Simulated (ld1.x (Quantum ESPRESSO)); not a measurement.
# Varying the TM potential for lawrencium (Lr)

Base potential:

| Item | Value |
| --- | --- |
| Element | Lr |
| Generator | ld1.x (Quantum ESPRESSO) 7.5 |
| Type | norm-conserving Troullier–Martins (Kleinman–Bylander form) |
| Functional | LDA (PZ) |
| Relativity | non-relativistic |
| Frozen core | [Xe] 4f14 5d10 5f14 |
| Valence charge | 11 |
| Reference configuration | 6s2 6p6 6d1 7s1 7p0 (charge +1) |
| Partial waves | 6s (bound): rc 2.50 bohr; 6p (bound): rc 2.35 bohr; 6d (bound): rc 1.95 bohr |
| Local potential | the d channel |
| Core correction | none |

Occupied shells without a wave of their own: 7s. They enter only through the test configuration that unscreens the potential.

All-electron outer shells of the reference configuration (LDA (PZ), non-relativistic, ld1.x):

```
shell  level (eV)  outermost node (bohr)  outermost maximum (bohr)
   6s      -51.08                   0.74                      1.30
   6p      -33.26                   0.77                      1.42
   5f      -28.93                   0.34                      0.73
   6d       -9.24                   0.86                      1.95
   7s       -8.86                   1.72                      3.41
   7p       -5.84                   1.97                      4.17
```

Cutoffs, loose and tight: the cutoffs (Ry, on a coarse ladder) from which the occupation-weighted sum of valence levels, in a spherical-Bessel basis at the reference potential, stays within 10 and 1 mRy of its value at 400 Ry. They do not see the model core or the augmentation charge, which bear on the density cutoff. Test errors are all-electron minus pseudo excitation energies from the reference, over the configurations 6s2 6p6 6d1 7s2 7p0; 6s2 6p6 6d1 7s0 7p0; 6s2 6p6 6d0 7s0 7p0; 6s2 6p6 6d1.5 7s1.5 7p0; 6s1 6p6 6d1 7s2 7p0; 6s2 6p6 6d0 7s2 7p1; 6s2 6p6 6d2 7s1 7p0 (two spin-polarised tests are not counted in the largest error). A dash means not determined; rows that change the core or the reference have their own tests.

On the changes marked as counting shells twice: ld1.x takes every shell without a wave as core, so the model core holds the marked electrons as well and exchange and correlation see them twice. This cancels in the reference configuration, but the file is broken for other ones, and its errors say nothing about a proper core correction.

```tsv
change	outcome	cutoff, loose	cutoff, tight	bound ghosts	largest test error (meV)
base	generated, misses its reference levels by 0.98 eV	25 Ry	35 Ry	none	+1819
core correction a·sin(br)/r model core inside 0.80 bohr (7s counted twice)	generated, misses its reference levels by 0.98 eV	25 Ry	35 Ry	none	-1858
core correction a·sin(br)/r model core inside 1.06 bohr (7s counted twice)	generated, misses its reference levels by 0.98 eV	25 Ry	35 Ry	none	-1855
core correction a·sin(br)/r model core inside 1.30 bohr (7s counted twice)	generated, misses its reference levels by 0.98 eV	25 Ry	35 Ry	none	-1847
core correction a·sin(br)/r model core inside 1.50 bohr (7s counted twice)	generated, misses its reference levels by 0.98 eV	25 Ry	35 Ry	none	-1835
core correction a·sin(br)/r model core inside 1.66 bohr (7s counted twice)	generated, misses its reference levels by 0.98 eV	25 Ry	35 Ry	none	-1824
core correction a·sin(br)/r model core inside 1.86 bohr (7s counted twice)	generated, misses its reference levels by 0.98 eV	25 Ry	35 Ry	none	-1809
core correction a·sin(br)/r model core inside 2.12 bohr (7s counted twice)	generated, misses its reference levels by 0.98 eV	25 Ry	35 Ry	none	-1793
core correction a·sin(br)/r model core inside 2.34 bohr (7s counted twice)	generated, misses its reference levels by 0.98 eV	25 Ry	35 Ry	none	-1784
```

Cost: 9 timed runs behind this took 1.7 to 2.5 s of wall time each (median 1.7 s), on one thread (processor not recorded).
